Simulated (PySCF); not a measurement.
The aim was a calculation of H4GeO2Se2, singlet, at a GFN2-xTB geometry with CASSCF(4,3)/STO-3G in PySCF.

Here is a job for PySCF.
```python
from pyscf import gto, scf, mcscf
import numpy

mol = gto.Mole()
mol.atom = '''
    O     0.16099865   -2.09664225    0.28770649
    Ge   -0.04748311   -0.43771113   -0.25352984
    O    -0.51473350   -0.48336871   -1.96150684
    Se   -1.84725819    0.27659554    1.09610044
    Se    1.98858233    0.76782308   -0.36553452
    H     0.97765743   -2.54440253    0.07446163
    H    -1.25609909   -1.04860244   -2.17308936
    H    -1.88318485    1.58461260    0.48251193
    H     1.70594428    1.14500313   -1.71976793
'''
mol.basis = 'sto-3g'
mol.verbose = 3
mol.build()

mf = scf.RHF(mol)
mf.kernel()
mc = mcscf.CASSCF(mf, 4, 3)
mc.fix_spin_(ss=0.0)
mc.kernel()
occ = numpy.linalg.eigvalsh(mc.fcisolver.make_rdm1(mc.ci, mc.ncas, mc.nelecas))[::-1]
ss = mc.fcisolver.spin_square(mc.ci, mc.ncas, mc.nelecas)[0]
print('natural occupations', occ.round(4), ' <S^2>', round(ss, 4))
```

It wrote (shortened):

```
converged SCF energy = -6948.9686922989
Traceback (most recent call last):
  File "input.py", line 24, in <module>
  File "site-packages/pyscf/mcscf/mc1step.py", line 870, in kernel
  File "site-packages/pyscf/mcscf/casci.py", line 875, in check_sanity
  File "site-packages/pyscf/mcscf/casci.py", line 825, in ncore
AssertionError
```

Why isn't this the intended calculation, and what should change?

The numbers of orbitals and electrons are swapped; PySCF takes orbitals first. The run stops with an error: `AssertionError`. Mend: CASSCF(mf, 3, 4).
```diff
 mf.kernel()
-mc = mcscf.CASSCF(mf, 4, 3)
+mc = mcscf.CASSCF(mf, 3, 4)
 mc.fix_spin_(ss=0.0)
```
The mended run converges to -6948.97820 Eh.
